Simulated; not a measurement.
Calculated with an electronic-structure code (gas phase, PBE0-D4/def2-TZVP geometries, no zero-point term in ΔE). CCSD(T)/CBS is the MP2 limit (def2-TZVPP, def2-QZVPP) plus CCSD(T) − MP2 in def2-TZVPP, frozen cores. Functionals use def2-TZVPP. HSE06 is defined as in plane-wave codes. No spin–orbit coupling; open shells (•) take unrestricted orbitals. For Ge, Se outer-core shells are correlated without core-valence functions, which leaves a few kJ/mol of doubt a bond. Scalar relativity is left out up to krypton. Each species was taken in one conformer, which may not be the lowest.

`[CH3][GeH]([Cl])[SeH]` → `[CH3][GeH][Cl]`• + `[SeH]`•  (homolysis of the Ge–Se bond)

`[CH3][GeH]([Cl])[SeH]`:

Z-matrix (Å, degrees):
```
C
Ge 1 1.939
H 1 1.090 2 109.7
H 1 1.090 2 109.5 3 120.0
H 1 1.090 2 109.4 3 -120.5
Cl 2 2.166 1 106.5 3 178.7
Se 2 2.346 1 112.3 3 -60.4
H 2 1.535 1 115.1 3 61.0
H 7 1.469 2 92.2 1 -45.0
```

`[CH3][GeH][Cl]`•:

```xyz
7

C     0.219    0.835   -0.267
Ge   -0.586   -0.651    0.719
Cl    0.965   -2.141    1.000
H     0.601    0.457   -1.218
H     1.040    1.261    0.308
H    -0.532    1.602   -0.456
H    -1.708   -1.363   -0.085
```

`[SeH]`•:

```xyz
2

Se    0.482    0.555    0.026
H    -0.482   -0.555   -0.026
```

(1) What is ΔE at CCSD(T)/CBS? (An estimate is asked.)

(2) What do these levels give: BLYP-D4, r2SCAN-D4, B2PLYP, PBE, BLYP, r2SCAN0, HSE06, BHLYP, MP2/def2-SVP, HF/def2-TZVPP, MP2/def2-TZVPP, SCS-MP2/def2-QZVPP? (Best estimate.)

Largest T1 diagnostic among the species: 0.012.

## Answers

(1) Computed: +79.0 kcal/mol.

(2) The calculation gave: BLYP-D4 70.6, r2SCAN-D4 73.9, B2PLYP 72.6, PBE 72.9, BLYP 66.1, r2SCAN0 72.4, HSE06 73.2, BHLYP 68.3, MP2/def2-SVP 74.4, HF/def2-TZVPP 50.7, MP2/def2-TZVPP 79.9, SCS-MP2/def2-QZVPP 78.9 kcal/mol.

The D4 term adds +3.7 kcal/mol with B3LYP and +2.0 kcal/mol with PBE0; it sums over pairs of atoms, weighted by their polarisabilities, and B3LYP, whose exchange is more repulsive, gets the larger term. From r2SCAN to r2SCAN0 (25 % exact exchange), in def2-TZVPP and without D4, ΔE moves by −0.9 kcal/mol: exact exchange takes away binding that semilocal exchange gives to molecules. Leaving LDA and LC-ωPBE aside and taking each functional with its dispersion term where it has one, the values, not all of them listed here, spread over 6.3 kcal/mol, from BLYP-D4 to PBE-QIDH. LDA lies +13.9 kcal/mol from PBE without D4, its usual overbinding.

B3LYP here is the variant with VWN-RPA as its local correlation; programs differ in this.

Wall times of runs on species here (2 to 9 atoms): BLYP-D4/def2-TZVPP single point (3 runs), 0.6 to 2.2 s each on 2 to 4 threads; r2SCAN-D4/def2-TZVPP single point (3 runs), 1.4 to 6 s each on 2 to 4 threads; CCSD(T)/def2-SVP single point (3 runs), 0.6 to 11 s each on 2 to 4 threads; PBE0-D4/def2-TZVP relaxation (3 runs), 3.1 to 28 s each on 2 to 4 threads; MP2/def2-QZVPP single point (2 runs), 15 to 27 s each on 4 threads; CCSD(T)/def2-TZVPP single point (3 runs), 1.4 s to 3.9 min each on 2 to 4 threads. The processor was Arm Neoverse V1 (where recorded). Some hosts were shared, and the program was a development build.
